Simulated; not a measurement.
Reactions of ClH5OSiSn, SMILES `O[SiH2][SnH2][Cl]`.

Isolated molecules relaxed with PBE0-D4/def2-TZVP; ΔE leaves out vibrations. CCSD(T)/CBS is the MP2 limit (def2-TZVPP, def2-QZVPP) plus CCSD(T) − MP2 in def2-TZVPP, frozen cores. This one scheme is used for every species. Functionals use def2-TZVPP. Elements past krypton have def2 core potentials. For Se, Sn, Te outer-core shells are correlated without core-valence functions, which leaves a few kJ/mol of doubt a bond. Scalar relativity is left out up to krypton. Each species was taken in one conformer, which may not be the lowest.

```csv
reaction,CCSD(T)/CBS(def2) (kcal/mol)
`O[SiH2][SnH2][Cl]` + `OCO` → `OCO[SiH2]O` + `[Cl][SnH3]`,-19.3
`O[SiH2][SnH2][Cl]` + NH₃ → `[NH2][SnH2][Cl]` + silanol,?
`O[SiH2][SnH2][Cl]` + `O[SiH](Cl)Cl` → `O[SiH2]O[SiH](Cl)Cl` + `[Cl][SnH3]`,-24.0
`O[SiH2][SnH2][Cl]` + H₂Se → `[Cl][SnH2][SeH]` + silanol,-13.0
`O[SiH2][SnH2][Cl]` + `O[SiH]1C=C1` → `O[SiH2]O[SiH]1C=C1` + `[Cl][SnH3]`,-22.6
`O[SiH2][SnH2][Cl]` + `OBF` → `O[SiH2]OBF` + `[Cl][SnH3]`,?
`O[SiH2][SnH2][Cl]` + H₂Te → `O[SiH2][TeH]` + `[Cl][SnH3]`,?
`O[SiH2][SnH2][Cl]` + `OCS` → `O[SiH2]OCS` + `[Cl][SnH3]`,-22.6
`O[SiH2][SnH2][Cl]` + `FCS` → `FC[S][SnH2][Cl]` + silanol,-8.6
`O[SiH2][SnH2][Cl]` + CH₄ → `[CH3][SnH2][Cl]` + silanol,10.0
```

Question: Fill in the missing values. (Best estimate.)

Answer: Computed: `O[SiH2][SnH2][Cl]` + NH₃ → `[NH2][SnH2][Cl]` + silanol: +5.9 kcal/mol; `O[SiH2][SnH2][Cl]` + `OBF` → `O[SiH2]OBF` + `[Cl][SnH3]`: -18.5 kcal/mol; `O[SiH2][SnH2][Cl]` + H₂Te → `O[SiH2][TeH]` + `[Cl][SnH3]`: -8.5 kcal/mol.

Largest T1 diagnostic: 0.013, for `OBF`.

Wall times of runs on species here (3 to 12 atoms): PBE0-D4/def2-TZVPP single point (23 runs), 0.25 to 8.5 s each on 2 to 4 threads, plus one NVIDIA H100 GPU for one of the runs; PBE0-D4/def2-TZVP vibrational analysis (14 runs), 1.5 s to 2.6 min each on 2 threads. They ran on various AMD EPYC, Arm Neoverse and Intel Xeon processors (where recorded). Some hosts and some GPUs were shared, so the times are rough. The program was a development build.
